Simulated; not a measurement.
`[F][GeH]1[BH][CH2]1` at its PBE0-D4/def2-TZVP geometry, where that method's forces vanish. The species carries charge 0 and has multiplicity 1.

```csv
atom,x (Å),y (Å),z (Å)
F1,2.540,-0.339,-0.682
Ge2,1.145,0.461,-0.016
B3,-0.624,0.377,-0.856
C4,-1.073,-0.279,0.360
H5,1.513,0.582,1.474
H6,-0.912,0.317,-2.004
H7,-0.769,-0.044,1.381
H8,-1.819,-1.074,0.343
```

Problem. For each bond, give half the difference of the two atoms' forces along it (eV/Å; positive pushes the atoms apart) under PBE-D4, r2SCAN-D4, B3LYP-D4, ωB97M-V in def2-TZVPP. (Best estimate.)

Solution. The calculation gave: 
```
  bond  length (Å)  PBE-D4  r2SCAN-D4  B3LYP-D4  ωB97M-V
F1–Ge2       1.740    0.57       0.07      0.24     0.11
Ge2–B3       1.961   -0.05       0.05      0.17     0.05
Ge2–C4       2.369   -0.02       0.02      0.20    -0.07
Ge2–H5       1.540    0.10      -0.05     -0.06    -0.14
 B3–C4       1.453    0.09       0.05      0.06     0.00
 B3–H6       1.185   -0.01      -0.07     -0.14    -0.12
 C4–H7       1.091    0.11      -0.05     -0.06    -0.04
 C4–H8       1.090    0.09       0.01     -0.13    -0.06
```

B3LYP here is the variant with VWN-RPA as its local correlation; programs differ in this.

Results of the Gaussian-basis code of the program.

Wall times of runs on this molecule (8 atoms): PBE-D4/def2-TZVPP single point, 2.5 s; PBE0-D4/def2-TZVPP single point, 2.8 s; r2SCAN-D4/def2-TZVPP single point, 4.7 s; B97M-V/def2-TZVPP single point, 9.5 s; PBE0-D4/def2-TZVP relaxation, 30 s; PBE0-D4/def2-TZVP vibrational analysis, 1.7 min. They ran on 2 threads of Arm Neoverse V2. The hosts were shared, so the times are rough. The program was a development build.
